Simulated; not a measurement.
Reactions of CH$_{8}$O$_{2}$Si$_{2}$ (`CO[SiH2][SiH2]O`).

Gas-phase electronic energies from the program, PBE0-D4/def2-TZVP geometries. CCSD(T)/CBS adds triple-zeta CCSD(T) − MP2 to the extrapolated MP2 energy (def2 sets, frozen cores). This one scheme is used for every species. DFT in def2-TZVPP. def2 core potentials past Kr. For Ge, Sn outer-core shells are correlated without core-valence functions, which leaves a few kJ/mol of doubt a bond. Scalar relativity is left out up to krypton. Each species was taken in one conformer, which may not be the lowest.

```csv
reaction,CCSD/CBS(def2) (eV),PBE0-D4 (eV),ωB97X-V (eV)
`CO[SiH2][SiH2]O` + `O[SiH](O)O` → `CO[SiH2]O[SiH](O)O` + `O[SiH3]`,-1.56,-1.35,-1.50
`CO[SiH2][SiH2]O` + `PS` → `O[SiH2]PS` + `CO[SiH3]`,-0.40,-0.38,-0.38
`CO[SiH2][SiH2]O` + `CSS[SiH2][SiH3]` → `O[SiH2]S[SiH2][SiH3]` + `CO[SiH2]SC`,-1.93,-1.83,-1.88
`CO[SiH2][SiH2]O` + `[F][SnH2][CH2]Cl` → `O[SiH2][SiH2]CCl` + `C[O][SnH2][F]`,0.48,0.44,0.44
`CO[SiH2][SiH2]O` + `OC(O)(F)Cl` → `CO[SiH2][SiH2]Cl` + `OC(O)(O)F`,-0.61,-0.63,-0.61
`CO[SiH2][SiH2]O` + `[F][Ge][SH]` → `C[S][Ge][F]` + `O[SiH2][SiH2]O`,-0.44,-0.48,-0.42
`CO[SiH2][SiH2]O` → `C[Si](O)(O)[SiH3]`,-1.38,-1.39,-1.32
`CO[SiH2][SiH2]O` + `F[SiH2][GeH3]` → `O[SiH2][SiH2][GeH3]` + `CO[SiH2]F`,-0.54,-0.55,-0.52
`CO[SiH2][SiH2]O` + `O=CS[SiH3]` → `O=CS[SiH2]O` + `CO[SiH2][SiH3]`,-0.29,-0.31,-0.30
`CO[SiH2][SiH2]O` + `O[SiH2]S` → `CO[SiH2]S[SiH2]O` + `O[SiH3]`,-0.99,-0.95,-0.98
```

(1) Give the CCSD(T)/CBS values in the same order. (Best estimate.)

Largest T1 diagnostic: 0.017, for `O=CS[SiH3]`.

Answers

(1) The program gave: -1.54, -0.42, -1.92, 0.45, -0.58, -0.48, -1.40, -0.55, -0.30, -1.03 eV.

Wall times of runs on species here (4 to 15 atoms): PBE0-D4/def2-TZVPP single point (28 runs), 0.95 to 12 s each on 2 to 4 threads, plus one NVIDIA H100 GPU for 5 of the runs; PBE0-D4/def2-TZVP vibrational analysis (20 runs), 18 s to 3.2 min each on 2 to 4 threads, plus one NVIDIA H100 GPU for one of the runs. They ran on various AMD EPYC, Arm Neoverse and Intel Xeon processors (where recorded). Some hosts and some GPUs were shared, and the program was a development build.
